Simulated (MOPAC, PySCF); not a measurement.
(CH3Ge)4S6, neutral singlet in the gas phase. 

Cartesian coordinates (Å):
```xyz
26

Ge     1.2332     1.2547     1.2554
Ge     1.2623    -1.2410    -1.2401
Ge    -1.2470     1.2410    -1.2555
Ge    -1.2487    -1.2546     1.2402
S      2.6467     0.0145     0.0163
S     -0.0149     2.6469     0.0002
S     -0.0166     0.0003     2.6468
S     -2.6468    -0.0149    -0.0168
S      0.0146    -2.6467     0.0003
S      0.0165     0.0003    -2.6468
C      2.3479     2.3887     2.3901
H      2.9828     1.7479     3.0312
H      1.6962     3.0222     3.0214
H      2.9855     3.0275     1.7499
C      2.4033    -2.3626    -2.3610
H      1.7666    -3.0026    -3.0010
H      3.0392    -2.9951    -1.7128
H      3.0397    -1.7148    -2.9934
C     -2.3741     2.3626    -2.3904
H     -3.0086     1.7144    -3.0248
H     -1.7289     2.9967    -3.0285
H     -3.0121     3.0012    -1.7496
C     -2.3772    -2.3887     2.3612
H     -3.0048    -3.0294     1.7129
H     -3.0218    -1.7481     2.9925
H     -1.7333    -3.0204     3.0023
```
Charge 0, spin multiplicity 1.

All levels are single points at this geometry (PBE-D3(BJ)/def2-SVP); Pople sets use spherical d functions. Orbital energies aren't observables, and empty levels follow the basis.

B3LYP/6-31G* in PySCF gives gap (eV) = 5.42.

Task: Estimate the gap (eV) from each of these levels: PBE-D3(BJ)/def2-SVP in PySCF; PBE0-D3(BJ)/def2-SVP in PySCF; PBE/6-31G* in PySCF; HF/6-31G* in PySCF; AM1 in MOPAC; PM3 in MOPAC; PM6 in MOPAC; PM7 in MOPAC.

Result: 
| level | gap (eV) |
|---|---|
| PBE-D3(BJ)/def2-SVP in PySCF | 3.98 |
| PBE0-D3(BJ)/def2-SVP in PySCF | 6.09 |
| PBE/6-31G* in PySCF | 3.86 |
| HF/6-31G* in PySCF | 12.13 |
| AM1 in MOPAC | 7.06 |
| PM3 in MOPAC | 5.93 |
| PM6 in MOPAC | 7.96 |
| PM7 in MOPAC | 6.35 |
